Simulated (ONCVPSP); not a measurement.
## Ra (Z = 88) ONCV: all-electron and pseudo phase curves

ONCVPSP 4.0.1 input, shortened (lines: element, Z, core and valence counts, functional; n l f; lmax; l rc ep ncon nbas qcut; lloc lpopt rc5 dvloc0; l nproj debl; icmod fcfact rcfact), LDA (Perdew-Zunger), scalar-relativistic:

```
  Ra 88.00   13    3        3      upf
    1    0    2.00
    2    0    2.00
    2    1    6.00
    3    0    2.00
    3    1    6.00
    3    2   10.00
    4    0    2.00
    4    1    6.00
    4    2   10.00
    4    3   14.00
    5    0    2.00
    5    1    6.00
    5    2   10.00
    6    0    2.00
    6    1    6.00
    7    0    2.00
    2
    0    3.00    0.00    5    8    4.70
    1    2.40    0.00    5    8    4.70
    2    3.05    0.41    4    9    3.30
    4    1    2.40    0.00
    0    2    2.60
    1    2    3.40
    2    2    2.50
    0    0.00    0.00
```

In the d channel the program set the typed energies aside and used 0.050, 2.550 Ha.

The phase is arctan(r·R′/R) of the radial function R(r), unwrapped; energies in Ha, scanned from -3 to 5 Ha. A pole is an energy at which the radial function vanishes at the test radius. The pseudo phase is shifted by a multiple of π to meet the all-electron one at the reference energy, and phase errors are pseudo minus all-electron; the curves can meet again beyond the range given. Levels narrower than the energy grid can be missing from the lists of poles. n/a: not evaluated, since a narrow level or a reset projector energy made the automatic matching unsafe.

Q: For each channel, where are the poles, and over which energies does the pseudopotential scatter like the atom?

A:

| channel | radius (bohr) | reference energy (Ha) | poles, all-electron | poles, pseudo | unbroken range about the reference energy with phases within 0.05 rad | phase error 1 Ha above the reference energy (rad) |
| --- | --- | --- | --- | --- | --- | --- |
| s | 3.04 | -0.13 | -1.22, 1.63 | -1.22, 1.59, 3.77 | below 2.4 | -0.002 |
| p | 2.44 | -0.61 | 0.13 | 0.13, 4.97 | the whole range | -0.001 |
| d | 3.10 | 0.05 | 0.64, 3.64 | 0.64, 3.58 | n/a | n/a |

Phases in the p channel:

| E (Ha) | all-electron | pseudo |
| --- | --- | --- |
| -2.98 | 1.321 | 1.321 |
| -2.76 | 1.302 | 1.302 |
| -2.54 | 1.279 | 1.278 |
| -2.32 | 1.248 | 1.247 |
| -2.10 | 1.207 | 1.206 |
| -1.88 | 1.147 | 1.146 |
| -1.66 | 1.054 | 1.053 |
| -1.44 | 0.887 | 0.885 |
| -1.22 | 0.532 | 0.529 |
| -1.00 | -0.212 | -0.214 |
| -0.78 | -0.914 | -0.914 |
| -0.56 | -1.240 | -1.240 |
| -0.34 | -1.400 | -1.400 |
| -0.12 | -1.495 | -1.496 |
| 0.10 | -1.562 | -1.563 |
| 0.32 | -1.615 | -1.616 |
| 0.54 | -1.663 | -1.664 |
| 0.76 | -1.711 | -1.712 |
| 0.98 | -1.764 | -1.766 |
| 1.20 | -1.831 | -1.834 |
| 1.42 | -1.924 | -1.929 |
| 1.64 | -2.076 | -2.082 |
| 1.86 | -2.364 | -2.375 |
| 2.08 | -2.958 | -2.972 |
| 2.30 | -3.695 | -3.701 |
| 2.52 | -4.109 | -4.111 |
| 2.74 | -4.310 | -4.310 |
| 2.96 | -4.421 | -4.421 |
| 3.18 | -4.491 | -4.492 |
| 3.40 | -4.540 | -4.541 |
| 3.62 | -4.576 | -4.578 |
| 3.84 | -4.605 | -4.608 |
| 4.06 | -4.628 | -4.632 |
| 4.28 | -4.648 | -4.654 |
| 4.50 | -4.665 | -4.673 |
| 4.72 | -4.681 | -4.691 |
| 4.94 | -4.695 | -4.710 |

The ONCVPSP run behind this needed 5.2 s on one thread (processor not recorded).
